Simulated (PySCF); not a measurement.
Coordinates in bohr (charge 0 multiplicity 1):
```
Br   -0.1911    0.0000   -0.4031
O    -2.5854    0.0000    1.4626
F     0.1693    3.4801   -0.5373
F     0.1693   -3.4801   -0.5373
F     2.6387    0.0000    1.5357
```

Computed with PBE/[Br def2-SVP, O def2-SVP, F def2-SVP], no relativity, density fitting, PySCF.

This geometry of BrOF3 is a stationary point at this level.

**Question.** What is the point group?

**Answer.** Cs.

**Question.** Is it a minimum?

**Answer.** Yes: all harmonic wavenumbers are real.

**Question.** List the harmonic modes with their infrared intensities.

**Answer.** 
```json
{"symmetry": "a'", "ω (cm⁻¹)": "161", "IR (km/mol)": "1.5"}
{"symmetry": "a'", "ω (cm⁻¹)": "212", "IR (km/mol)": "9.4"}
{"symmetry": "a''", "ω (cm⁻¹)": "283", "IR (km/mol)": "0.9"}
{"symmetry": "a'", "ω (cm⁻¹)": "316", "IR (km/mol)": "23.0"}
{"symmetry": "a''", "ω (cm⁻¹)": "366", "IR (km/mol)": "5.0"}
{"symmetry": "a'", "ω (cm⁻¹)": "504", "IR (km/mol)": "7.1"}
{"symmetry": "a'", "ω (cm⁻¹)": "578", "IR (km/mol)": "66.3"}
{"symmetry": "a''", "ω (cm⁻¹)": "623", "IR (km/mol)": "242"}
{"symmetry": "a'", "ω (cm⁻¹)": "964", "IR (km/mol)": "41.9"}
```

**Question.** What is the atomisation energy, with and without zero-point energy?

**Answer.** 1006 kJ/mol without, 982 kJ/mol with.

Only a few start shapes were tried, so a lower isomer may exist.

The PySCF run behind this (5 atoms in its input) took 34 s of wall time on 4 threads (processor not recorded).
